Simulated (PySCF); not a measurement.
A side-by-side comparison of computed properties.

First species: C8H11PSi.
Atom-mapped SMILES: `[SiH3:1][c:2]1[cH:3][p:4][cH:5][cH:6][c:7]1[CH:8]1[CH2:9][CH2:10]1` (hydrogens: H11, H12, H13 on Si1; H14 on C3; H15 on C5; H16 on C6; H17 on C8; H18, H19 on C9; H20, H21 on C10)

Second species: C₆H₈ClN₃.
InChI=1S/C6H8ClN3/c1-4(2)5-3-8-10-9-6(5)7/h3-4H,1-2H3

Levels: PBE0/pcSseg-1 for dipole moment, HOMO energy, LUMO energy and HOMO–LUMO gap; GFN2-xTB for rotational constant A and rotational constant C. Geometries: GFN2-xTB. Each structure is a single optimised conformer of the isolated species, non-relativistic unless stated; the electronic structure was computed with PySCF and density fitting.

Dipoles, sizes and rotational constants follow the conformer. The torsions of the flexible species, by atom-mapped SMILES:
- `[SiH3:1][c:2]1[cH:3][p:4][cH:5][cH:6][c:7]1[CH:8]1[CH2:9][CH2:10]1`: C6–C7–C8–C9 -35°
- `[CH3:1][CH:2]([CH3:3])[c:4]1[cH:5][n:6][n:7][n:8][c:9]1[Cl:10]`: C1–C2–C4–C5 93°

| property | column X | column Y |
| --- | --- | --- |
| dipole moment | 5.70 D | 2.15 D |
| HOMO energy | -7.32 eV | -6.94 eV |
| LUMO energy | -1.96 eV | -1.53 eV |
| HOMO–LUMO gap | 5.36 eV | 5.41 eV |
| rotational constant A | 1.412 GHz | 1.410 GHz |
| rotational constant C | 0.703 GHz | 0.537 GHz |

Problem. Which column belongs to which species?

Solution. Column X is the second species and column Y the first. The first has 21 atoms and 88 electrons, the second 18 and 82.

Problem. How does each property change from the first species to the second?

Solution. dipole moment +3.55 D; HOMO energy -0.38 eV; LUMO energy -0.43 eV; HOMO–LUMO gap -0.05 eV; rotational constant A +0.002 GHz; rotational constant C +0.166 GHz.

On the first: The dipole matches unit charges of opposite sign 0.45 Å apart (1 e·Å = 4.8032 D).

On the second: A dipole of 5.70 D is allowed in C1, and pure rotational transitions are dipole-allowed. The dipole equals about 19.0 × 10⁻³⁰ C·m (1 D = 3.33564 × 10⁻³⁰ C·m).

Time and hardware: two timed runs behind this (PBE0/pcSseg-1 NMR shielding; inputs of 18 to 21 atoms) needed 49 s of wall time each, on one thread of Arm Neoverse V1 or Arm Neoverse V2. The hosts were shared with other jobs.
